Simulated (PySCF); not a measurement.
**Dipole moment and polarisability of `O[Si@@]1(N[SiH3])C=CC1`**

Species: C3H9NOSi2.
Cartesian coordinates in Å at the GFN2-xTB level; atoms count from 1:
```
atom  x, y, z in Å
O1    -0.6517   -2.1651    1.1053
Si2   -0.3374   -0.7845    0.2893
N3     1.3809   -0.7739    0.2197
Si4    2.4432    0.5035   -0.2640
C5    -1.3632   -0.3056   -1.2285
C6    -1.8621    0.7880   -0.6506
C7    -1.2669    0.8424    0.7312
H8    -1.5578   -2.4216    1.2518
H9     1.8064   -1.6015    0.6028
H10    3.5949   -0.1304   -0.9103
H11    1.6967    1.3592   -1.1822
H12    2.8915    1.2794    0.9011
H13   -1.5611   -0.6491   -2.2317
H14   -2.5505    1.5159   -1.0529
H15   -0.6539    1.7290    0.8854
H16   -2.0166    0.8234    1.5223
```

Level: CAM-B3LYP/def2-SVPD (PySCF), static field, nuclei fixed, core orbitals frozen in the response. The polarisability tensor in these axes (au):

```
x   99.11 -4.08  1.13
y   -4.08 90.55  0.63
z    1.13  0.63 84.35
```

Problem. Diagonalise the tensor; give its mean and Δα, where Δα² is half the sum of the squared differences of the eigenvalues.

Solution. Principal values 84.10, 89.12 and 100.78 au; mean 91.33 au = 13.53 Å³ = 15.06 × 10⁻⁴⁰ C²·m²/J; Δα = 14.83 au (16 % of the mean).

Problem. What is the dipole moment, and where does it point?

Solution. (-0.95, -0.12, 0.21) D, 0.98 D in size, pointing from the negative to the positive side. Measured along this direction, the outermost atoms are H10 at the negative end and H16, H8 and H14 at the positive end.

Problem. What depolarisation ratio follows for Rayleigh scattering of linearly polarised light, taking the static tensor?

Solution. ρ = 3Δα²/(45ᾱ² + 4Δα²) = 659.7/(375388 + 879.6) = 0.00175.

Problem. Form Σ f/ω² (atomic units) for the 8 lowest TDDFT singlets, given as eV and f, and set it beside the mean polarisability, which is this sum over all singlets: 5.87, 0.0031; 6.39, 0.0081; 6.67, 0.0905; 7.01, 0.0057; 7.16, 0.0295; 7.22, 0.0104; 7.42, 0.0181; 7.56, 0.0154.

Solution. They add up to 2.82 au, 3.1 % of the 91.33 au; the largest single term is 1.51 au, from the state at 6.67 eV. Terms in order: 0.07, 0.15, 1.51, 0.09, 0.43, 0.15, 0.24, 0.20 au. Higher excitations give the rest. The strengths listed sum to 0.181.

Problem. Along which axes do the principal values lie, and how far do the nuclei extend along each?

Solution. Largest value along (0.93, -0.37, 0.05), where the nuclei span 6.32 Å; middle along (0.35, 0.91, 0.20), 4.87 Å; least along (-0.12, -0.17, 0.98), 3.71 Å. The response follows the extents in order.

Problem. Orientational against electronic polarisability at 273 K (dilute gas, rigid molecules)?

Solution. In Gaussian units μ²/3kT = 8.43 Å³ against 13.53 Å³, a ratio of 0.62; the Debye molar polarisation (4π/3)N_A(α + μ²/3kT) is 55.4 cm³/mol, leaving out the vibrational part.

The structure is a single GFN2-xTB conformer in the gas phase; no vibrational or solvent corrections.

The TDDFT CAM-B3LYP/def2-SVPD run behind this (16 atoms in its input) took 62 s of wall time on one thread of AMD EPYC 7R43, with a peak memory of 1 GiB. The host was shared with other jobs, which can slow a run.
